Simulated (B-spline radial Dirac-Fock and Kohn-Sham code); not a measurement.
Binding energies of Cm³⁷⁺

System: the Cm³⁷⁺ ion in the configuration 1s2 2s2 2p6 3s2 3p6 3d10 4s2 4p6 4d10 4f13; nuclear rms radius 5.8153 fm (A = 247).

Method: ΔSCF Dirac-Fock with Breit, self-energy and vacuum polarisation, finite nucleus, configuration average. Computed with a B-spline atomic structure program. The model has no electron correlation. Energies are counted from the vacuum level.

All terms are in eV, carry their sign (relaxation lowers the binding energy) and add up to the binding energy; ⟨r⟩ is the mean radius of the orbital in the initial state.

| subshell | −ε (Koopmans) | relaxation | Gaunt | retardation | self-energy | vacuum polarisation | binding energy | ⟨r⟩ (bohr) |
| --- | --- | --- | --- | --- | --- | --- | --- | --- |
| 1s | 130482.5 | -88.22 | -616.13 | 59.65 | -406.97 | 108.35 | 129539.2 | 0.013 |
| 2s | 25983.6 | -45.81 | -77.22 | 6.12 | -68.70 | 17.76 | 25815.8 | 0.053 |
| 2p1/2 | 25115.6 | -51.72 | -129.56 | 11.94 | -7.63 | 2.46 | 24941.1 | 0.043 |
| 2p3/2 | 20366.3 | -45.02 | -80.42 | 19.60 | -6.50 | -0.49 | 20253.5 | 0.053 |
| 3s | 7639.4 | -19.86 | -16.31 | 1.37 | -16.30 | 4.22 | 7592.5 | 0.138 |
| 3p1/2 | 7245.1 | -21.41 | -26.81 | 2.06 | -2.32 | 0.66 | 7197.2 | 0.129 |
| 3p3/2 | 6122.7 | -18.05 | -16.35 | 4.15 | -1.84 | -0.14 | 6090.5 | 0.148 |
| 3d3/2 | 5510.6 | -21.48 | -12.47 | 1.32 | 0.87 | -0.16 | 5478.7 | 0.127 |
| 3d5/2 | 5289.7 | -20.38 | -9.03 | 1.43 | 0.32 | -0.15 | 5261.8 | 0.133 |
| 4s | 2887.9 | -4.28 | -4.56 | 0.44 | -4.60 | 1.19 | 2876.1 | 0.295 |
| 4p1/2 | 2706.4 | -4.50 | -7.21 | 0.59 | -0.64 | 0.19 | 2694.8 | 0.292 |
| 4p3/2 | 2393.4 | -3.34 | -4.24 | 1.16 | -0.51 | -0.04 | 2386.5 | 0.325 |
| 4d3/2 | 2105.9 | -3.71 | -2.86 | 0.31 | 0.21 | -0.04 | 2099.8 | 0.318 |
| 4d5/2 | 2047.6 | -3.35 | -1.99 | 0.35 | 0.07 | -0.04 | 2042.7 | 0.328 |
| 4f | 1666.3 | -4.07 | -0.60 | 0.05 | 0.16 | -0.03 | 1661.8 | 0.312 |

For the deepest level, K (1s), the Breit terms make up -0.430 % of the binding energy, QED -0.231 % and orbital relaxation -0.068 %.

Spin-orbit splittings: 2p 4687.7 eV, 3p 1106.7 eV, 3d 216.9 eV, 4p 308.3 eV, 4d 57.17 eV.

Going to the tabulated ground configuration of the next ion removes an electron from N6,7 (4f), computed at 1661.8 eV. NIST lists 1560 ± 80 eV as the ionisation energy of this species (theoretical), -101.82 eV from the computed value. Where a p, d or f shell is open in either ion the computed value averages over both j values and all terms, while the table refers to the lowest levels; that difference holds spin-orbit splitting (largest in heavy or highly charged ions), term energies where several electrons share open shells, and correlation, and it can reach 10 % or more.
